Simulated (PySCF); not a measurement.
PySCF input file for Ga(H)(F)2(AsH3) (AsF2GaH4), SMILES [AsH3].[F][GaH][F] (of its parts, which are bonded in the computed structure), neutral, multiplicity 1, TDDFT-PBE/def2-SVPD. Geometry: B3LYP-D3(BJ)/def2-SVP. The structure was generated by enumeration; whether it is a known compound was not checked.

```python
import numpy as np
from pyscf import gto, scf, dft, tdscf

mol = gto.M(
    atom='''
    Ga   -1.11185716    0.33483394    0.00000000
    H    -1.47770766    1.84323899    0.00000001
    F    -1.25298036   -0.65323617    1.46270628
    F    -1.25298037   -0.65323616   -1.46270628
    As    1.56507428    0.00421711   -0.00000000
    H     2.46666029    0.43080240   -1.14051194
    H     1.91815424   -1.46560968   -0.00000001
    H     2.46666028    0.43080240    1.14051193
    ''',
    basis='def2-SVPD',
    charge=0,
    spin=0,
    symmetry=True,
    max_memory=1600,
    verbose=4,
)
mf = dft.RKS(mol, xc='pbe').density_fit(auxbasis='def2-universal-jkfit')
mf.grids.level = 3
mf.conv_tol = 1e-9
mf.max_cycle = 100
mf.kernel()
mf.grids = dft.Grids(mol).set(level=1).build(with_non0tab=True)  # coarser grid for the response kernel
td = tdscf.TDDFT(mf)
td.singlet = True
td.nstates = 10
td.conv_tol = 1e-4
td.positive_eig_threshold = 1e-6
td.kernel(x0=td.get_init_guess(mf, 15))
td.analyze()
tt = tdscf.TDA(mf)
tt.singlet = False
tt.nstates = 4
tt.conv_tol = 1e-4
tt.positive_eig_threshold = 1e-6
tt.kernel(x0=tt.get_init_guess(mf, 9))
tt.analyze(verbose=3)
```

Output:

```
PySCF version 2.14.0

[INPUT] verbose = 4
[INPUT] num. atoms = 8
[INPUT] num. electrons = 86
[INPUT] charge = 0
[INPUT] spin (= nelec alpha-beta = 2S) = 0
[INPUT] symmetry True subgroup None
[INPUT] Mole.unit = angstrom
[INPUT] Symbol           X                Y                Z      unit          X                Y                Z       unit  Magmom
[INPUT]  1 Ga    -1.111857160000   0.334833940000   0.000000000000 AA   -2.101105522037   0.632744443809   0.000000000000 Bohr   0.0
[INPUT]  2 H     -1.477707660000   1.843238990000   0.000000010000 AA   -2.792462769572   3.483216873220   0.000000018897 Bohr   0.0
[INPUT]  3 F     -1.252980360000  -0.653236170000   1.462706280000 AA   -2.367789719859  -1.234437455960   2.764114269881 Bohr   0.0
[INPUT]  4 F     -1.252980370000  -0.653236160000  -1.462706280000 AA   -2.367789738756  -1.234437437063  -2.764114269881 Bohr   0.0
[INPUT]  5 As     1.565074280000   0.004217110000   0.000000000000 AA    2.957561753801   0.007969182937   0.000000000000 Bohr   0.0
[INPUT]  6 H      2.466660290000   0.430802400000  -1.140511940000 AA    4.661312390440   0.814098549805  -2.155255208396 Bohr   0.0
[INPUT]  7 H      1.918154240000  -1.465609680000  -0.000000010000 AA    3.624786178273  -2.769600900711  -0.000000018897 Bohr   0.0
[INPUT]  8 H      2.466660280000   0.430802400000   1.140511930000 AA    4.661312371543   0.814098549805   2.155255189499 Bohr   0.0

nuclear repulsion = 554.001009953321
point group symmetry = Cs
symmetry origin: [-3.07629858e-09 -1.97762035e-09 -2.19735589e-10]
symmetry axis x: [1.00000000e+00 1.33828972e-09 4.95548267e-10]
symmetry axis y: [ 1.33828972e-09 -1.00000000e+00 -4.27901673e-09]
symmetry axis z: [-4.95548261e-10 -4.27901673e-09  1.00000000e+00]
num. orbitals of irrep A' = 95
num. orbitals of irrep A" = 59
number of shells = 62
number of NR pGTOs = 266
number of NR cGTOs = 154
basis = def2-SVPD
ecp = {}


[settings echo left out]
init E= -4360.12493014971
HOMO (A') = -0.304891045642544  LUMO (A') = -0.075983796435259  gap/eV = 6.22888
cycle= 1 E= -4361.22917944506  delta_E= -1.1  |g|= 1.11  |ddm|= 3.37
HOMO (A") = -0.124320059021067  LUMO (A') = -0.0652580939393697  gap/eV = 1.60716
cycle= 2 E= -4359.75119624501  delta_E= 1.48  |g|= 3.11  |ddm|=  3.2
HOMO (A') = -0.273749231547531  LUMO (A') = -0.0559080316656013  gap/eV = 5.92776
cycle= 3 E= -4361.38739654437  delta_E= -1.64  |g|= 0.405  |ddm|=  2.5
HOMO (A') = -0.273243963328315  LUMO (A') = -0.0539992752150852  gap/eV = 5.96595
cycle= 4 E= -4361.40918905092  delta_E= -0.0218  |g|= 0.134  |ddm|= 0.412
HOMO (A') = -0.279053421915197  LUMO (A') = -0.0578823427025796  gap/eV = 6.01837
cycle= 5 E= -4361.41140539291  delta_E= -0.00222  |g|= 0.0319  |ddm|= 0.0917
HOMO (A') = -0.277429402467042  LUMO (A') = -0.0566621444378899  gap/eV = 6.00738
cycle= 6 E= -4361.41157084023  delta_E= -0.000165  |g|= 0.0078  |ddm|= 0.0294
HOMO (A') = -0.277616965058907  LUMO (A') = -0.0565580462754957  gap/eV = 6.01532
cycle= 7 E= -4361.41158387694  delta_E= -1.3e-05  |g|= 0.00126  |ddm|= 0.00928
HOMO (A') = -0.27764830502607  LUMO (A') = -0.0565803921917607  gap/eV = 6.01556
cycle= 8 E= -4361.41158432074  delta_E= -4.44e-07  |g|= 0.000229  |ddm|= 0.00191
HOMO (A') = -0.277678239724939  LUMO (A') = -0.0566005669775541  gap/eV = 6.01583
cycle= 9 E= -4361.41158433385  delta_E= -1.31e-08  |g|= 4.22e-05  |ddm|= 0.000358
HOMO (A') = -0.277673987358835  LUMO (A') = -0.0565972163009201  gap/eV = 6.01581
cycle= 10 E= -4361.41158433418  delta_E= -3.22e-10  |g|= 2.21e-05  |ddm|= 0.000111
HOMO (A') = -0.277674940580939  LUMO (A') = -0.0565980006485708  gap/eV = 6.01581
Extra cycle  E= -4361.41158433404  delta_E= 1.4e-10  |g|= 3.73e-05  |ddm|= 9.12e-05
converged SCF energy = -4361.41158433404
tot grids = 35240
Overwritten attributes  positive_eig_threshold  of <class 'pyscf.tdscf.rks.CasidaTDDFT'>


******** <class 'pyscf.tdscf.rks.CasidaTDDFT'> for <class 'pyscf.df.df_jk.DFSymAdaptedRKS'> ********
nstates = 10 singlet
deg_eia_thresh = 1.000e-03
wfnsym = None
conv_tol = 0.0001
eigh lindep = 1e-12
eigh level_shift = 0
eigh max_cycle = 100


Excitation energies (eV)
[6.24203487 6.37983078 6.44771344 6.76259947 6.78326435 6.79535778
 6.8393921  6.95327017 6.99366589 7.01164243]

** Singlet excitation energies and oscillator strengths **
Excited State   1:   A'      6.24203 eV    198.63 nm  f=0.0009
      42 -> 45       -0.10368
      43 -> 44        0.33905
      43 -> 45       -0.60104
Excited State   2:   A'      6.37983 eV    194.34 nm  f=0.2192
      42 -> 44       -0.13232
      43 -> 44       -0.57296
      43 -> 45       -0.34068
      43 -> 48        0.13488
Excited State   3:   A"      6.44771 eV    192.29 nm  f=0.0024
      42 -> 46        0.18714
      43 -> 46        0.67521
Excited State   4:   A'      6.76260 eV    183.34 nm  f=0.0036
      42 -> 45       -0.69013
Excited State   5:   A'      6.78326 eV    182.78 nm  f=0.0635
      40 -> 46       -0.13150
      42 -> 44        0.64334
      43 -> 44       -0.11985
      43 -> 47       -0.18359
Excited State   6:   A"      6.79536 eV    182.45 nm  f=0.0016
      41 -> 44        0.53332
      41 -> 45        0.45991
Excited State   7:   A"      6.83939 eV    181.28 nm  f=0.0021
      41 -> 44        0.43974
      41 -> 45       -0.52941
      42 -> 46        0.11277
Excited State   8:   A"      6.95327 eV    178.31 nm  f=0.0051
      40 -> 44        0.45576
      40 -> 45        0.11447
      42 -> 46       -0.50644
      43 -> 46        0.11459
Excited State   9:   A'      6.99367 eV    177.28 nm  f=0.0012
      41 -> 46        0.69619
Excited State  10:   A"      7.01164 eV    176.83 nm  f=0.0007
      40 -> 44       -0.27943
      40 -> 45        0.64063

** Transition electric dipole moments (AU) **
state          X           Y           Z        Dip. S.      Osc.
  1        -0.0258      0.0701     -0.0000      0.0056      0.0009
  2        -1.1231      0.3756     -0.0000      1.4024      0.2192
  3        -0.0000      0.0000     -0.1226      0.0150      0.0024
  4        -0.0072     -0.1480     -0.0000      0.0220      0.0036
  5        -0.5900     -0.1850      0.0000      0.3823      0.0635
  6        -0.0000     -0.0000     -0.0973      0.0095      0.0016
  7         0.0000      0.0000     -0.1109      0.0123      0.0021
  8        -0.0000     -0.0000     -0.1724      0.0297      0.0051
  9        -0.0339     -0.0751     -0.0000      0.0068      0.0012
 10         0.0000      0.0000     -0.0653      0.0043      0.0007

** Transition velocity dipole moments (imaginary part, AU) **
state          X           Y           Z        Dip. S.      Osc.
  1        -0.0058      0.0164      0.0000      0.0003      0.0009
  2        -0.2675      0.0911     -0.0000      0.0799      0.2271
  3         0.0000     -0.0000     -0.0305      0.0009      0.0026
  4        -0.0007     -0.0391     -0.0000      0.0015      0.0041
  5        -0.1495     -0.0479      0.0000      0.0246      0.0659
  6        -0.0000     -0.0000     -0.0254      0.0006      0.0017
  7         0.0000     -0.0000     -0.0283      0.0008      0.0021
  8         0.0000     -0.0000     -0.0453      0.0021      0.0054
  9        -0.0089     -0.0195      0.0000      0.0005      0.0012
 10         0.0000      0.0000     -0.0169      0.0003      0.0007

** Transition magnetic dipole moments (imaginary part, AU) **
state          X           Y           Z
  1        -0.0000      0.0000     -0.6885
  2         0.0000      0.0000     -0.3449
  3        -0.2707     -0.4800     -0.0000
  4         0.0000      0.0000     -0.0828
  5        -0.0000     -0.0000      0.0600
  6        -0.1077      0.0429      0.0000
  7        -0.1264      0.1336     -0.0000
  8         0.1819     -0.1096      0.0000
  9        -0.0000     -0.0000      0.0424
 10        -0.0053     -0.3681     -0.0000
Overwritten attributes  positive_eig_threshold  of <class 'pyscf.tdscf.rks.TDA'>


******** <class 'pyscf.tdscf.rks.TDA'> for <class 'pyscf.df.df_jk.DFSymAdaptedRKS'> ********
nstates = 4 triplet
deg_eia_thresh = 1.000e-03
wfnsym = None
conv_tol = 0.0001
eigh lindep = 1e-12
eigh level_shift = 0
eigh max_cycle = 100


Excitation energies (eV)
[5.73806864 5.85443332 5.92293813 6.39013766]

** Triplet excitation energies and oscillator strengths **
Excited State   1:   A'      5.73807 eV    216.07 nm  f=0.0000
Excited State   2:   A'      5.85443 eV    211.78 nm  f=0.0000
Excited State   3:   A"      5.92294 eV    209.33 nm  f=0.0000
Excited State   4:   A'      6.39014 eV    194.02 nm  f=0.0000
```

Self-consistency was reached.
